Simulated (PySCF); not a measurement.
Mayer bond orders and bond lengths

Compound: C4H5N3S.
Atom-mapped SMILES: `[CH3:1][S:2][c:3]1[cH:4][cH:5][n:6][n:7][n:8]1` (hydrogens: H9, H10, H11 on C1; H12 on C4; H13 on C5)

Geometry (GFN2-xTB, Å), atoms numbered from 1 in this order:
```xyz
13
C4H5N3S angstrom
C     -2.519   -0.192    0.426
S     -1.490   -0.086   -1.062
C      0.080    0.102   -0.340
C      1.233    0.228   -1.126
C      2.405    0.369   -0.412
N      2.408    0.383    0.923
N      1.306    0.263    1.569
N      0.163    0.125    0.992
H     -3.542   -0.313    0.086
H     -2.406    0.721    1.001
H     -2.201   -1.045    1.016
H      1.191    0.212   -2.203
H      3.369    0.475   -0.888
```

Bond orders from the PBE0/pcSseg-1 density (PySCF). The structure is a single GFN2-xTB conformer in the gas phase; no vibrational or solvent corrections.

Task: Where do the orders between heavy atoms depart from those drawn in the SMILES?

Result: The largest departure is 0.252, at C3–C4 (drawn aromatic, 1.248), counting aromatic bonds as 1.5. The bonds drawn aromatic range from 1.25 to 1.44.

Task: Set the Mayer orders of the bonds between heavy atoms beside their lengths.

Result: 
```
 bond  drawn as  length (Å)  Mayer order
C1–S2    single       1.813        0.998
S2–C3    single       1.738        1.101
C3–C4  aromatic       1.402        1.248
C4–C5  aromatic       1.380        1.436
C5–N6  aromatic       1.334        1.374
N6–N7  aromatic       1.283        1.396
N7–N8  aromatic       1.289        1.367
N8–C3  aromatic       1.334        1.330
```

By pair of heavy elements: C–S: lowest C1–S2 (0.998, 1.813 Å), highest S2–C3 (1.101, 1.738 Å). C–C: lowest C3–C4 (1.248, 1.402 Å), highest C4–C5 (1.436, 1.380 Å). C–N: lowest N8–C3 (1.330, 1.334 Å), highest C5–N6 (1.374, 1.334 Å). N–N: lowest N7–N8 (1.367, 1.289 Å), highest N6–N7 (1.396, 1.283 Å).

Task: And the bonds to hydrogen?

Result: C–H: 0.94 to 0.97 (5 bonds).

Task: Sum the orders of all bonds at each heavy atom with more than one neighbour and set the sums beside the valence in the SMILES.

Result: C1 3.831 (drawn 4), S2 2.099 (drawn 2), C3 3.679 (drawn 4), C4 3.647 (drawn 4), C5 3.783 (drawn 4), N6 2.770 (drawn 3), N7 2.763 (drawn 3), N8 2.697 (drawn 3). Orders between atoms that aren't bonded are not in these sums.

The Mayer order sums products of elements of PS (density times overlap matrix) between the two atoms' basis functions, so it depends on the basis set.

The run behind these numbers computed NMR shieldings as well. The run took 31 s on one thread of an Intel Xeon Platinum 8488C, on a shared host, and the process peaked at 0.75 GiB of memory.
